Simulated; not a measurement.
The numbers below are computed, except where a source is named.
Cm2+, 94 electrons, occupied as [Xe] 4f14 5d10 5f8 6s1 6p6 6f1 (not the ground configuration).

Code: a radial shooting solver on a logarithmic mesh with Libxc functionals. Model: Dirac Kohn-Sham, B86b exchange with PBE correlation, spin-unpolarised, spherical densities, finite nucleus; open shells fill j = l - 1/2 first; Fermi nuclear charge, rms radius 5.8153 fm.

Energy parts (eV):
total: -852762.18
kinetic: 1068263.11
electron-nucleus: -2221118.69
Hartree: 314231.49
exchange-correlation: -14138.09

Orbitals (lengths in bohr, moments of r in powers of bohr; r(90%) holds 90 % of the orbital's charge):
| orbital | occ. | eigenvalue (eV) | r(90%) |
|---|---|---|---|
| 1s1/2 | 2 | -128389.3 | 0.0238 |
| 2s1/2 | 2 | -24391.53 | 0.0840 |
| 2p1/2 | 2 | -23585.89 | 0.0724 |
| 2p3/2 | 4 | -18846.01 | 0.0868 |
| 3s1/2 | 2 | -6256.402 | 0.204 |
| 3p1/2 | 2 | -5882.137 | 0.196 |
| 3p3/2 | 4 | -4777.838 | 0.223 |
| 3d3/2 | 4 | -4182.577 | 0.199 |
| 3d5/2 | 6 | -3964.057 | 0.206 |
| 4s1/2 | 2 | -1648.653 | 0.428 |
| 4p1/2 | 2 | -1476.325 | 0.429 |
| 4p3/2 | 4 | -1182.294 | 0.482 |
| 4d3/2 | 4 | -907.7036 | 0.486 |
| 4d5/2 | 6 | -854.4172 | 0.502 |
| 4f5/2 | 6 | -492.8763 | 0.501 |
| 4f7/2 | 8 | -478.4924 | 0.509 |
| 5s1/2 | 2 | -388.5574 | 0.867 |
| 5p1/2 | 2 | -319.2730 | 0.904 |
| 5p3/2 | 4 | -246.2671 | 1.02 |
| 5d3/2 | 4 | -144.4218 | 1.15 |
| 5d5/2 | 6 | -133.5497 | 1.19 |
| 6s1/2 | 1 | -74.0058 | 1.91 |
| 6p1/2 | 2 | -53.4728 | 2.15 |
| 6p3/2 | 4 | -41.4611 | 2.48 |
| 5f5/2 | 6 | -25.4243 | 1.92 |
| 5f7/2 | 2 | -24.0418 | 1.98 |
| 6f5/2 | 1 | -6.2146 | 8.46 |
| 6f7/2 | 0 | -6.1811 | 8.51 |

The highest occupied level is 6f5/2 at -6.215 eV. The density falls to 0.001 e/bohr^3 at r = 3.98 bohr. The electron density at the nucleus is 8.671e+06 e/bohr^3.

Time and hardware: the run behind this took 0.3 s of wall time on one thread of Arm Neoverse N1. The host was shared with other jobs, which can slow a run.
